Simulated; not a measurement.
The dubnium ion Db3+, configuration [Rn] 5f14 6d2 (the NIST ground configuration).

All-electron calculation, scalar-relativistic Kohn-Sham, r2SCAN, spin-polarised, spherical densities, finite nucleus; open shells are filled with parallel spins first (spin-orbit coupling, left out, can overturn this in heavy ions); meta-GGA in the generalised Kohn-Sham scheme; Fermi nuclear charge, rms radius 5.96 fm (estimated from 0.836 A^(1/3) + 0.57 fm). Program: a radial shooting solver on a logarithmic mesh with Libxc functionals.

Energy parts (eV):
total: -1073527.15
kinetic: 1351310.75
electron-nucleus: -2796204.86
Hartree: 387762.56
exchange-correlation: -16395.61

Orbitals (lengths in bohr, moments of r in powers of bohr; <r^-3> diverges for s and p1/2; r(max) is where P^2 peaks):
| orbital | occ. | eigenvalue (eV) | <r^-3> | r(max) | <1/r> |
|---|---|---|---|---|---|
| 1s up | 1 | -161822.5 | - | 0.006211 | 159.7 |
| 1s down | 1 | -161822.5 | - | 0.006211 | 159.7 |
| 2s up | 1 | -32000.84 | - | 0.03878 | 37.75 |
| 2s down | 1 | -32000.77 | - | 0.03878 | 37.75 |
| 2p up | 3 | -25082.97 | 85420 | 0.03475 | 28.73 |
| 2p down | 3 | -25082.91 | 85420 | 0.03475 | 28.73 |
| 3s up | 1 | -8449.266 | - | 0.1111 | 13.68 |
| 3s down | 1 | -8449.270 | - | 0.1111 | 13.68 |
| 3p up | 3 | -6578.636 | 21900 | 0.1175 | 11.21 |
| 3p down | 3 | -6578.639 | 21900 | 0.1175 | 11.21 |
| 3d up | 5 | -5278.477 | 2101 | 0.09694 | 10.19 |
| 3d down | 5 | -5278.448 | 2101 | 0.09694 | 10.19 |
| 4s up | 1 | -2345.985 | - | 0.2463 | 5.989 |
| 4s down | 1 | -2345.951 | - | 0.2463 | 5.989 |
| 4p up | 3 | -1737.374 | 6172 | 0.2700 | 5.047 |
| 4p down | 3 | -1737.351 | 6171 | 0.2700 | 5.047 |
| 4d up | 5 | -1239.453 | 553.7 | 0.2725 | 4.535 |
| 4d down | 5 | -1239.418 | 553.7 | 0.2725 | 4.535 |
| 4f up | 7 | -753.3189 | 128.7 | 0.2319 | 4.185 |
| 4f down | 7 | -753.2849 | 128.7 | 0.2319 | 4.185 |
| 5s up | 1 | -583.9409 | - | 0.4975 | 2.786 |
| 5s down | 1 | -583.8214 | - | 0.4975 | 2.786 |
| 5p up | 3 | -387.1592 | 1638 | 0.5610 | 2.337 |
| 5p down | 3 | -387.0755 | 1638 | 0.5610 | 2.337 |
| 5d up | 5 | -211.8947 | 126.6 | 0.6208 | 1.980 |
| 5d down | 5 | -211.8408 | 126.5 | 0.6209 | 1.979 |
| 5f up | 7 | -51.1832 | 18.06 | 0.7204 | 1.467 |
| 5f down | 7 | -50.9018 | 18.24 | 0.7200 | 1.474 |
| 6s up | 1 | -112.7165 | - | 1.026 | 1.203 |
| 6s down | 1 | -112.2290 | - | 1.024 | 1.210 |
| 6p up | 3 | -65.3326 | 266.4 | 1.251 | 0.9230 |
| 6p down | 3 | -64.0489 | 275.5 | 1.243 | 0.9350 |
| 6d up | 2 | -27.9329 | 11.03 | 1.713 | 0.6174 |
| 6d down | 0 | -25.6645 | 11.56 | 1.684 | 0.6250 |

The highest occupied level is 6d up at -27.933 eV. Summed over all electrons, <r^2> = 50.05 bohr^2, which gives a Langevin (diamagnetic) susceptibility term of -39.6 x 10^-6 cm^3/mol. For comparison, the ionisation energy in NIST's Atomic Spectra Database is 33 eV (theoretical). In exact Kohn-Sham theory the highest level is minus the ionisation energy, but local and semilocal functionals leave it too shallow, through self-interaction and a potential that decays too fast; potentials with the right tail come closer. The electron density at the nucleus is 2.136e+07 e/bohr^3 (large components only). The spin density at the nucleus is -79.74 e/bohr^3 (1s 0.11, 2s -4.74, 3s 2.49, 4s 4.31, 5s 1.21, 6s -83.13).

The calculation behind this took 0.3 s of wall time on one thread (processor not recorded).
